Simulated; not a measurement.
Results of a calculation; reference values are marked as such.
Neutral copernicium, configuration [Rn] 5f14 6d10 7s1 7p1 (a chosen configuration; the ground configuration is not known).

Code: a radial shooting solver on a logarithmic mesh with Libxc functionals. Model: scalar-relativistic Kohn-Sham, SOGGA, spin-unpolarised, spherical densities, finite nucleus; Fermi nuclear charge, rms radius 6.07 fm (estimated from 0.836 A^(1/3) + 0.57 fm).

Energy parts (hartree):
total: -46897.4401
kinetic: 62045.0837
electron-nucleus: -124978.9527
Hartree: 16707.8347
exchange-correlation: -671.4059

Orbitals (lengths in bohr, moments of r in powers of bohr; <r^-3> diverges for s and p1/2; r(90%) holds 90 % of the orbital's charge):
1s: occ. 2; eigenvalue (hartree) -7059.152; <r> 0.009812; r(90%) 0.0187
2s: occ. 2; eigenvalue (hartree) -1436.874; <r> 0.04120; r(90%) 0.0653
2p: occ. 6; eigenvalue (hartree) -1079.941; <r> 0.04156; <r^-3> 116100; r(90%) 0.0685
3s: occ. 2; eigenvalue (hartree) -384.8929; <r> 0.1076; r(90%) 0.159
3p: occ. 6; eigenvalue (hartree) -289.6740; <r> 0.1173; <r^-3> 30550; r(90%) 0.176
3d: occ. 10; eigenvalue (hartree) -231.7700; <r> 0.1083; <r^-3> 2681; r(90%) 0.167
4s: occ. 2; eigenvalue (hartree) -109.7396; <r> 0.2295; r(90%) 0.328
4p: occ. 6; eigenvalue (hartree) -78.93063; <r> 0.2578; <r^-3> 8866; r(90%) 0.371
4d: occ. 10; eigenvalue (hartree) -56.90657; <r> 0.2663; <r^-3> 733.7; r(90%) 0.392
4f: occ. 14; eigenvalue (hartree) -36.45090; <r> 0.2528; <r^-3> 172.2; r(90%) 0.384
5s: occ. 2; eigenvalue (hartree) -28.34799; <r> 0.4530; r(90%) 0.637
5p: occ. 6; eigenvalue (hartree) -18.09271; <r> 0.5246; <r^-3> 2534; r(90%) 0.742
5d: occ. 10; eigenvalue (hartree) -10.08216; <r> 0.5921; <r^-3> 184.9; r(90%) 0.852
5f: occ. 14; eigenvalue (hartree) -2.76220; <r> 0.7096; <r^-3> 31.40; r(90%) 1.07
6s: occ. 2; eigenvalue (hartree) -5.08461; <r> 0.9272; r(90%) 1.30
6p: occ. 6; eigenvalue (hartree) -2.34703; <r> 1.166; <r^-3> 501.0; r(90%) 1.66
6d: occ. 10; eigenvalue (hartree) -0.38864; <r> 1.720; <r^-3> 19.98; r(90%) 2.61
7s: occ. 1; eigenvalue (hartree) -0.41525; <r> 2.394; r(90%) 3.50
7p: occ. 1; eigenvalue (hartree) -0.07079; <r> 4.281; <r^-3> 25.18; r(90%) 6.73

The highest occupied level is 7p at -1.926 eV. The density falls to 0.001 e/bohr^3 at r = 4.62 bohr. The electron density at the nucleus is 4.047e+07 e/bohr^3 (large components only).

The calculation behind this needed 0.22 s of wall time on one thread (processor not recorded).
